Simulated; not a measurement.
Someone meant to run the program with MP2/3-21G on C2H4O2, charge +1, doublet, geometry from GFN2-xTB (a state made from the parent by changing its charge; the spin is typed, not shown lowest).

Here is a job for the program.
Input:
```yaml
crystal:
  periodic: [false, false, false]
  atoms:
    - {symbol: C, position_ang: [-2.49524553, -0.64692285, 0.20728691]}
    - {symbol: C, position_ang: [0.31696724, 0.14466245, -0.07436583]}
    - {symbol: O, position_ang: [1.91587992, -1.16808106, 1.12063528]}
    - {symbol: O, position_ang: [0.41726005, 1.94349378, -1.44553916]}
    - {symbol: H, position_ang: [-3.79420279, 0.55351783, -0.86651827]}
    - {symbol: H, position_ang: [-2.59396157, -2.57917898, -0.53604115]}
    - {symbol: H, position_ang: [-2.91520925, -0.45450323, 2.22780675]}
    - {symbol: H, position_ang: [3.70792360, -0.70957500, 0.97645700]}
basis:
  gaussian:
    orbitals: 3-21G.json
total_charge: 1
magnetization: {spin_polarized: true, initial_magnetization: 1}
correlation: {method: mp2}
```
The basis file holds 3-21G in the JSON format of the Basis Set Exchange.

What the program printed (banner, timings and long lists left out):

```
Functional definition: HF
515 factors; integrals over basis functions are off by at most 4.6e-4 eV
mean field evaluation 1: about -6071.2411 eV, gradient 7.9e1 eV
mean field evaluation 2: about -6071.2387 eV, gradient 7.9e1 eV
mean field evaluation 4: about -6100.7308 eV, gradient 4.6e1 eV
mean field evaluation 8: about -6102.9786 eV, gradient 4.6e1 eV
mean field evaluation 16: about -6129.7421 eV, gradient 2.2e-1 eV
mean field evaluation 32: about -6132.7923 eV, gradient 2.3e-2 eV
mean field evaluation 64: about -6126.4186 eV, gradient 2.8e1 eV
mean field evaluation 96: about -6133.9975 eV, gradient 1.9e-1 eV
mean field evaluation 128: about -6134.3602 eV, gradient 3.9e-6 eV
mean field evaluation 160: about -6126.6425 eV, gradient 2.3e1 eV
mean field evaluation 192: about -6131.5615 eV, gradient 4.2e-2 eV
mean field evaluation 224: about -6132.8514 eV, gradient 2.3e-4 eV
mean field evaluation 256: about -6133.0412 eV, gradient 6.6e0 eV
mean field evaluation 288: about -6133.9638 eV, gradient 6.7e-2 eV
mean field evaluation 320: about -6134.3123 eV, gradient 2.0e-6 eV
mean field evaluation 352: about -6133.9715 eV, gradient 6.3e-5 eV
mean field evaluation 384: about -6133.4267 eV, gradient 1.5e-1 eV
mean field evaluation 416: about -6131.8053 eV, gradient 1.2e-2 eV
mean field evaluation 448: about -6132.4378 eV, gradient 8.5e-2 eV
mean field evaluation 480: about -6130.5716 eV, gradient 3.2e-1 eV
mean field evaluation 512: about -6134.3548 eV, gradient 4.1e-1 eV
mean field evaluation 544: about -6133.9643 eV, gradient 3.9e-1 eV
mean field evaluation 576: about -6100.6163 eV, gradient 4.7e1 eV
mean field evaluation 608: about -6130.6395 eV, gradient 2.6e0 eV
mean field evaluation 640: about -6129.0559 eV, gradient 1.0e0 eV
mean field -6134.36020830 eV, -225.4335796362 hartree, gradient 3.9e-6 eV, S^2 5.311841; 38 other end points of the search recorded, 0 dependent functions left out
4 core orbitals not correlated
reference -6134.36020830 eV, -225.4335796362 hartree; 12, 11 occupied and 28, 29 virtual orbitals, 515 factors
second order -5.05638103 eV of doubles, -0.00000000 eV of singles
Total energy: -6139.41658932 eV, -225.6193982116 hartree
```

Task: What went wrong, and how is it mended?

Result: Coordinates in bohr were typed under position_ang. The run ends without an error, but with the wrong result: -225.61940 Eh against -226.57003 Eh for the correct input (596.5 kcal/mol). Signs: <S^2> 5.31 in place of 0.76. Mend: convert them to ångström.
Input:
```diff
   atoms:
-    - {symbol: C, position_ang: [-2.49524553, -0.64692285, 0.20728691]}
-    - {symbol: C, position_ang: [0.31696724, 0.14466245, -0.07436583]}
-    - {symbol: O, position_ang: [1.91587992, -1.16808106, 1.12063528]}
-    - {symbol: O, position_ang: [0.41726005, 1.94349378, -1.44553916]}
-    - {symbol: H, position_ang: [-3.79420279, 0.55351783, -0.86651827]}
-    - {symbol: H, position_ang: [-2.59396157, -2.57917898, -0.53604115]}
-    - {symbol: H, position_ang: [-2.91520925, -0.45450323, 2.22780675]}
-    - {symbol: H, position_ang: [3.70792360, -0.70957500, 0.97645700]}
+    - {symbol: C, position_ang: [-1.32042707, -0.34233683, 0.10969151]}
+    - {symbol: C, position_ang: [0.16773184, 0.07655207, -0.03935270]}
+    - {symbol: O, position_ang: [1.01383999, -0.61812188, 0.59301465]}
+    - {symbol: O, position_ang: [0.22080451, 1.02845262, -0.76494638]}
+    - {symbol: H, position_ang: [-2.00780565, 0.29290902, -0.45854172]}
+    - {symbol: H, position_ang: [-1.37266535, -1.36484274, -0.28366076]}
+    - {symbol: H, position_ang: [-1.54266230, -0.24051275, 1.17890456]}
+    - {symbol: H, position_ang: [1.96214867, -0.37549092, 0.51671879]}
 basis:
```
